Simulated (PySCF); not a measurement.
Compound: C3H7B2FO.
SMILES: `BOB/C=C\CF`

Torsions of this conformer, `[BH2:1][O:2][BH:3]/[CH:4]=[CH:5]\[CH2:6][F:7]`: O2–B3–C4–C5 12°, C4–C5–C6–F7 171°.

The closed-shell ground state was solved at several levels (PySCF, density fitting, gas phase, non-relativistic). Geometry: GFN2-xTB, one conformer, isolated molecule.

```tsv
level	basis functions	total energy (Eh)	HOMO (eV)	LUMO (eV)	gap (eV)	dipole (D)
CAM-B3LYP/def2-SVPD	202	-342.9469	-9.29	-0.60	8.69	1.21
B3LYP/pcJ-1	259	-343.3587	-7.71	-1.84	5.87	1.08
```

Q: What might PBE0/pcSseg-1 (154 basis functions) give for the same quantities?

A: Total energy -342.9003 Eh, HOMO -7.94 eV, LUMO -1.65 eV, gap 6.29 eV, dipole 1.07 D.

Q: Over all these levels, which gives the widest orbital gap and which the narrowest?

A: CAM-B3LYP/def2-SVPD (range-separated hybrid) has the widest, 8.69 eV, and B3LYP/pcJ-1 (global hybrid, 20 % exact exchange) the narrowest, 5.87 eV. Functional and basis both differ between the two, so the spread mixes both effects.

Q: How far do the dipole and the HOMO energy spread over the levels?

A: The dipole runs from 1.07 to 1.21 D (mean 1.12 D) and the HOMO from -9.29 to -7.71 eV.

Wall time of the runs with 14 atoms in the input: PBE0/pcSseg-1 NMR shielding, 35 s; TDDFT CAM-B3LYP/def2-SVPD, 57 s; B3LYP/pcJ-1 indirect spin-spin coupling, 92 s. They ran on one thread of Arm Neoverse N1. Each time covers all that its run computed. The hosts were shared with other jobs, which can slow a run.
